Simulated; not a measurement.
Reactions of BFH₇NSi₂, SMILES `B[SiH](N)[SiH2]F`.

Calculated with an electronic-structure code (gas phase, PBE0-D4/def2-TZVP geometries, no zero-point term in ΔE). CCSD(T)/CBS adds triple-zeta CCSD(T) − MP2 to the extrapolated MP2 energy (def2 sets, frozen cores). This one scheme is used for every species. DFT in def2-TZVPP. For Br, Se outer-core shells are correlated without core-valence functions, which leaves a few kJ/mol of doubt a bond. Scalar relativity is left out up to krypton. One conformer a species, not always the lowest. Close contacts that the SMILES don't draw, and that count in the energies: Br···B 2.66 Å in `B[SiH](F)Br`; Cl···B 2.18 Å in `B[SiH](N)Cl`.

```tsv
reaction	PBE-D4 (kcal/mol)	CCSD/CBS(def2) (kcal/mol)	r2SCAN-D4 (kcal/mol)	ωB97M-V (kcal/mol)
`B[SiH](N)[SiH2]F` + H₂ → `B[SiH2]N` + `F[SiH3]`	-0.5	-7.2	-3.2	-6.3
`B[SiH](N)[SiH2]F` → `BN([SiH3])[SiH2]F`	-47.8	-55.6	-52.6	-56.7
`B[SiH](N)[SiH2]F` + `F[SiH](F)Br` → `B[SiH](F)Br` + `N[SiH](F)[SiH2]F`	-1.4	2.0	0.3	0.4
`B[SiH](N)[SiH2]F` → `B[SiH2]N` + `F[SiH]`	50.2	46.2	53.1	44.5
`B[SiH](N)[SiH2]F` + `S[SiH2]Cl` → `F[SiH2][SiH2]S` + `B[SiH](N)Cl`	-6.5	-0.4	-4.5	-3.5
`B[SiH](N)[SiH2]F` + `O=C[SeH]` → `B[Se]C=O` + `N[SiH2][SiH2]F`	-24.4	-26.5	-25.3	-26.1
`B[SiH](N)[SiH2]F` + `BC(=C)O` → `BC(=C)O[SiH2]F` + `B[SiH2]N`	-17.5	-26.0	-22.7	-25.5
`B[SiH](N)[SiH2]F` + PH₃ → `B[SiH](N)P` + `F[SiH3]`	-12.3	-7.2	-11.7	-10.0
`B[SiH](N)[SiH2]F` + `O[SiH2]O` → `B[SiH2]N` + `O[SiH2]O[SiH2]F`	-24.3	-33.3	-29.9	-32.2
`B[SiH](N)[SiH2]F` + HCl → `B[SiH](N)Cl` + `F[SiH3]`	-27.7	-26.2	-29.0	-29.9
```

Task: Give the CCSD(T)/CBS values in the same order. (Estimate.)

Result: Computed: -5.7, -55.7, 1.3, 47.2, -2.0, -27.0, -25.2, -9.5, -32.2, -27.4 kcal/mol.

Largest T1 diagnostic: 0.016, for `B[Se]C=O`.

Wall times of runs on species here (2 to 12 atoms): PBE-D4/def2-TZVPP single point (22 runs), 0.1 to 13 s each; r2SCAN-D4/def2-TZVPP single point (22 runs), 0.2 to 18 s each; PBE0-D4/def2-TZVP relaxation (22 runs), 0.15 to 92 s each; CCSD(T)/def2-TZVPP single point (22 runs), 0.1 s to 9.5 min each. They ran on 2 to 4 threads of various AMD EPYC, Arm Neoverse and Intel Xeon processors (where recorded). Some hosts were shared with other jobs. The program was a development build.
